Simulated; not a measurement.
Nudged elastic band run: SiH24C40

Input:

```yaml
crystal:
  lattice:
    - [5.048742, 0.0, 0.0]
    - [0.0, 10.097485, 0.0]
    - [0.0, 0.0, 18.195561]
  atoms:
    - { symbol: H, position: [0.4277868, 0.0, 0.0549585] }
    - { symbol: H, position: [0.0722132, 0.0, 0.0549585] }
    - { symbol: H, position: [0.9277868, 0.0, 0.0549585] }
    - { symbol: H, position: [0.5722132, 0.0, 0.0549585] }
    - { symbol: H, position: [0.4277868, 0.25, 0.0549585] }
    - { symbol: H, position: [0.0722132, 0.25, 0.0549585] }
    - { symbol: H, position: [0.9277868, 0.25, 0.0549585] }
    - { symbol: H, position: [0.5722132, 0.25, 0.0549585] }
    - { symbol: H, position: [0.4277868, 0.5, 0.0549585] }
    - { symbol: H, position: [0.0722132, 0.5, 0.0549585] }
    - { symbol: H, position: [0.9277868, 0.5, 0.0549585] }
    - { symbol: H, position: [0.5722132, 0.5, 0.0549585] }
    - { symbol: H, position: [0.4277868, 0.75, 0.0549585] }
    - { symbol: H, position: [0.0722132, 0.75, 0.0549585] }
    - { symbol: H, position: [0.9277868, 0.75, 0.0549585] }
    - { symbol: H, position: [0.5722132, 0.75, 0.0549585] }
    - { symbol: C, position: [0.25, 0.0, 0.0898406] }
    - { symbol: C, position: [0.75, 0.0, 0.0898406] }
    - { symbol: C, position: [0.25, 0.25, 0.0898406] }
    - { symbol: C, position: [0.75, 0.25, 0.0898406] }
    - { symbol: C, position: [0.25, 0.5, 0.0898406] }
    - { symbol: C, position: [0.75, 0.5, 0.0898406] }
    - { symbol: C, position: [0.25, 0.75, 0.0898406] }
    - { symbol: C, position: [0.75, 0.75, 0.0898406] }
    - { symbol: C, position: [0.25, 0.125, 0.138891] }
    - { symbol: C, position: [0.75, 0.125, 0.138891] }
    - { symbol: C, position: [0.25, 0.375, 0.138891] }
    - { symbol: C, position: [0.75, 0.375, 0.138891] }
    - { symbol: C, position: [0.25, 0.625, 0.138891] }
    - { symbol: C, position: [0.75, 0.625, 0.138891] }
    - { symbol: C, position: [0.25, 0.875, 0.138891] }
    - { symbol: C, position: [0.75, 0.875, 0.138891] }
    - { symbol: C, position: [-1.258e-05, 0.12342755, 0.18500874] }
    - { symbol: C, position: [0.49990608, 0.12668775, 0.18206521] }
    - { symbol: C, position: [9.36e-06, 0.37460775, 0.19081939] }
    - { symbol: C, position: [0.49998406, 0.3756071, 0.19058911] }
    - { symbol: C, position: [4.45e-06, 0.62448449, 0.18329451] }
    - { symbol: C, position: [0.50000116, 0.62527388, 0.18341245] }
    - { symbol: C, position: [2.21e-06, 0.87420242, 0.1923255] }
    - { symbol: C, position: [0.49998224, 0.8755379, 0.1902448] }
    - { symbol: C, position: [-0.00022183, 0.0066277, 0.24108991] }
    - { symbol: C, position: [0.49982399, 0.01121825, 0.23236913] }
    - { symbol: C, position: [-0.00010979, 0.24087977, 0.23639515] }
    - { symbol: C, position: [0.49986609, 0.24278603, 0.2354464] }
    - { symbol: C, position: [7.2e-07, 0.50785728, 0.23609314] }
    - { symbol: C, position: [0.49998702, 0.50852318, 0.23602802] }
    - { symbol: C, position: [4.92e-06, 0.74015219, 0.23633034] }
    - { symbol: C, position: [0.50000989, 0.74149056, 0.23667411] }
    - { symbol: C, position: [0.25863582, 0.0453215, 0.28231624] }
    - { symbol: C, position: [0.74085562, 0.04531317, 0.28232212] }
    - { symbol: C, position: [0.25169122, 0.20722007, 0.27984524] }
    - { symbol: C, position: [0.74796517, 0.20720929, 0.27983328] }
    - { symbol: C, position: [0.25005046, 0.54399514, 0.27993469] }
    - { symbol: C, position: [0.74993039, 0.54395971, 0.2799308] }
    - { symbol: C, position: [0.24933386, 0.70404497, 0.280278] }
    - { symbol: C, position: [0.75069289, 0.70400107, 0.28026051] }
    - { symbol: H, position: [0.25233482, 0.25190255, 0.33531955] }
    - { symbol: H, position: [0.747136, 0.25185903, 0.33531129] }
    - { symbol: H, position: [0.25048395, 0.50138227, 0.33583573] }
    - { symbol: H, position: [0.74947488, 0.50133463, 0.33583518] }
    - { symbol: H, position: [0.24717862, 0.74533657, 0.3363095] }
    - { symbol: H, position: [0.75295793, 0.7452244, 0.33630287] }
    - { symbol: Si, position: [0.49971734, 1.00239731, 0.35963857] }
    - { symbol: H, position: [0.49873987, 1.09758088, 0.4232424] }
    - { symbol: H, position: [0.49869788, 0.86566203, 0.39147279] }
basis:
  ecutwfc: 420.0
kpoints:
  mp_grid: { grid: [2, 1, 1] }
hamiltonian:
  xc: lda
  pseudopotentials: { kind: paw, paw: { folder: soft_1 } }
scf:
  occupations: { method: fermi_dirac, width: 0.02 }
  lower_state_search: "off"
neb:
  images: 5
  f_tol: 0.05
  initial_path: idpp
  max_iterations: 76
  constraints:
    - { sites: [0, 1, 2, 3, 4, 5, 6, 7, 8, 9, 10, 11, 12, 13, 14, 15, 16, 17, 18, 19, 20, 21, 22, 23, 24, 25, 26, 27, 28, 29, 30, 31] }
  final_atoms:
    - { symbol: H, position: [0.42778688, 0.0, 0.05495846] }
    - { symbol: H, position: [0.07221316, 0.0, 0.05495846] }
    - { symbol: H, position: [0.92778692, 0.0, 0.05495846] }
    - { symbol: H, position: [0.5722132, 0.0, 0.05495846] }
    - { symbol: H, position: [0.42778688, 0.25, 0.05495846] }
    - { symbol: H, position: [0.07221316, 0.25, 0.05495846] }
    - { symbol: H, position: [0.92778692, 0.25, 0.05495846] }
    - { symbol: H, position: [0.5722132, 0.25, 0.05495846] }
    - { symbol: H, position: [0.42778688, 0.49999999, 0.05495846] }
    - { symbol: H, position: [0.07221316, 0.49999999, 0.05495846] }
    - { symbol: H, position: [0.92778692, 0.49999999, 0.05495846] }
    - { symbol: H, position: [0.5722132, 0.49999999, 0.05495846] }
    - { symbol: H, position: [0.42778688, 0.74999999, 0.05495846] }
    - { symbol: H, position: [0.07221316, 0.74999999, 0.05495846] }
    - { symbol: H, position: [0.92778692, 0.74999999, 0.05495846] }
    - { symbol: H, position: [0.5722132, 0.74999999, 0.05495846] }
    - { symbol: C, position: [0.25000002, 0.0, 0.08984059] }
    - { symbol: C, position: [0.75000006, 0.0, 0.08984059] }
    - { symbol: C, position: [0.25000002, 0.25, 0.08984059] }
    - { symbol: C, position: [0.75000006, 0.25, 0.08984059] }
    - { symbol: C, position: [0.25000002, 0.49999999, 0.08984059] }
    - { symbol: C, position: [0.75000006, 0.49999999, 0.08984059] }
    - { symbol: C, position: [0.25000002, 0.74999999, 0.08984059] }
    - { symbol: C, position: [0.75000006, 0.74999999, 0.08984059] }
    - { symbol: C, position: [0.25000002, 0.125, 0.13889102] }
    - { symbol: C, position: [0.75000006, 0.125, 0.13889102] }
    - { symbol: C, position: [0.25000002, 0.37499999, 0.13889102] }
    - { symbol: C, position: [0.75000006, 0.37499999, 0.13889102] }
    - { symbol: C, position: [0.25000002, 0.62499999, 0.13889102] }
    - { symbol: C, position: [0.75000006, 0.62499999, 0.13889102] }
    - { symbol: C, position: [0.25000002, 0.87499999, 0.13889102] }
    - { symbol: C, position: [0.75000006, 0.87499999, 0.13889102] }
    - { symbol: C, position: [-0.0009776, 0.12488449, 0.18334712] }
    - { symbol: C, position: [0.5007353, 0.12477357, 0.18342612] }
    - { symbol: C, position: [-0.00049631, 0.37490023, 0.19118703] }
    - { symbol: C, position: [0.50061442, 0.37489327, 0.19121972] }
    - { symbol: C, position: [-5.189e-05, 0.62497696, 0.18342585] }
    - { symbol: C, position: [0.50023024, 0.6250538, 0.18350925] }
    - { symbol: C, position: [0.00034238, 0.87515755, 0.19068794] }
    - { symbol: C, position: [0.49970536, 0.87516053, 0.19082494] }
    - { symbol: C, position: [8.763e-05, 0.00838897, 0.23574973] }
    - { symbol: C, position: [0.49958558, 0.0082474, 0.23604402] }
    - { symbol: C, position: [-0.00029045, 0.24055793, 0.23658679] }
    - { symbol: C, position: [0.50026065, 0.24051626, 0.23666032] }
    - { symbol: C, position: [0.00012825, 0.50890153, 0.23656048] }
    - { symbol: C, position: [0.50013139, 0.50894628, 0.23660128] }
    - { symbol: C, position: [0.00059754, 0.74178004, 0.23609439] }
    - { symbol: C, position: [0.49958871, 0.74196122, 0.23631527] }
    - { symbol: C, position: [0.24977764, 0.04465469, 0.27915185] }
    - { symbol: C, position: [0.74879353, 0.04019679, 0.28178546] }
    - { symbol: C, position: [0.24987721, 0.20431547, 0.28008475] }
    - { symbol: C, position: [0.75018, 0.20463715, 0.28103865] }
    - { symbol: C, position: [0.25008547, 0.54509041, 0.28044732] }
    - { symbol: C, position: [0.7502807, 0.54514738, 0.28059929] }
    - { symbol: C, position: [0.24991724, 0.70567454, 0.28037533] }
    - { symbol: C, position: [0.75041474, 0.70663843, 0.27962578] }
    - { symbol: H, position: [0.24937795, 0.24566281, 0.33632544] }
    - { symbol: H, position: [0.75088185, 0.24910988, 0.33662665] }
    - { symbol: H, position: [0.2500045, 0.50291632, 0.33643089] }
    - { symbol: H, position: [0.75028378, 0.50350515, 0.33669986] }
    - { symbol: H, position: [0.24930548, 0.74933276, 0.33615297] }
    - { symbol: H, position: [0.75216179, 0.74862001, 0.33709202] }
    - { symbol: Si, position: [0.78678196, 0.95658974, 0.37613175] }
    - { symbol: H, position: [1.25119619, 1.0020645, 0.33497028] }
    - { symbol: H, position: [0.49640508, 0.91526672, 0.38726165] }
  order_check: true
```

Launched with:

```bash
$ dft run input.yaml --threads 2 --pin off --max-ram 5120MiB --backend cpu --events-out ev --progress --plain --runs-dir out
```

Output, in part (warnings, iteration lines):

```
NEB end point (image 0): max|allowed force component| = 1.931e-2 eV/Å (the criterion of neb.relax_end_points is 1.000e-2)
NEB end point (image 6): max|allowed force component| = 2.392e-2 eV/Å (the criterion of neb.relax_end_points is 1.000e-2)
NEB iter   1: max|band force component| = 2.090e0 eV/Å  barrier→ = 3.5452 eV  barrier← = 2.8891 eV  Δτ_max = 0.2000 Å  (86 SCF iters)
NEB iter   2: max|band force component| = 7.570e-1 eV/Å  barrier→ = 2.7467 eV  barrier← = 2.0905 eV  Δτ_max = 0.2000 Å  (49 SCF iters)
NEB iter   3: max|band force component| = 2.255e0 eV/Å  barrier→ = 2.7510 eV  barrier← = 2.0949 eV  Δτ_max = 0.0999 Å  (49 SCF iters)
NEB iter   4: max|band force component| = 2.808e-1 eV/Å  barrier→ = 2.6157 eV  barrier← = 1.9595 eV  CI = image 4  Δτ_max = 0.2000 Å  (39 SCF iters)
NEB iter   5: max|band force component| = 1.297e0 eV/Å  barrier→ = 2.5715 eV  barrier← = 1.9154 eV  CI = image 4  Δτ_max = 0.0992 Å  (45 SCF iters)
NEB iter   6: max|band force component| = 3.067e-1 eV/Å  barrier→ = 2.5443 eV  barrier← = 1.8882 eV  CI = image 4  Δτ_max = 0.1942 Å  (39 SCF iters)
NEB iter   7: max|band force component| = 1.840e-1 eV/Å  barrier→ = 2.5066 eV  barrier← = 1.8505 eV  CI = image 4  Δτ_max = 0.2000 Å  (40 SCF iters)
NEB iter   8: max|band force component| = 1.639e-1 eV/Å  barrier→ = 2.4724 eV  barrier← = 1.8163 eV  CI = image 4  Δτ_max = 0.2000 Å  (44 SCF iters)
[... lines left out ...]
NEB iter  62: max|band force component| = 5.547e-1 eV/Å  barrier→ = 2.1094 eV  barrier← = 1.4532 eV  CI = image 2  Δτ_max = 0.1989 Å  (41 SCF iters)
```

The run was cut off at its time limit. The band force fell under the threshold earlier too, but the program's further tests of the path sent the band on. The band didn't meet its force threshold, so its energies are provisional: the largest band force was still 0.55 eV/Å, and over the last iterations the top moved between 2.11 and 2.16 eV. Neighbouring images lie up to 2.3 Å apart, so the band is torn or far too coarse. Inner images lie below an end point, which means an intermediate or an end that isn't the lowest structure nearby. Limits of this set-up: coarse k mesh, thin slab, slab without dipole correction, no dispersion correction for a molecule that may bind weakly, PAW files made for another functional, a typed lattice constant that wasn't relaxed here.

Final band (atoms are numbered from 1 in the order of the input):

```
image  path coordinate (Å)  energy (eV)  C49–Si63 (Å)  Si63–H64 (Å)  C49–H64 (Å)
    0                 0.00         0.00          1.91          1.50         2.88
    1                 1.31         0.77          2.23          1.52         3.30
    2                 2.63         2.11          3.10          1.49         3.75
    3                 4.95         0.07          1.88          1.50         2.79
    4                 7.27         0.92          2.80          2.21         1.12
    5                 9.57         1.12          2.72          2.04         1.14
    6                11.78         0.66          3.06          2.50         1.10
```

The run took 86 min on 2 threads of Arm Neoverse V1, on a shared host, peak memory 2.7 GiB.
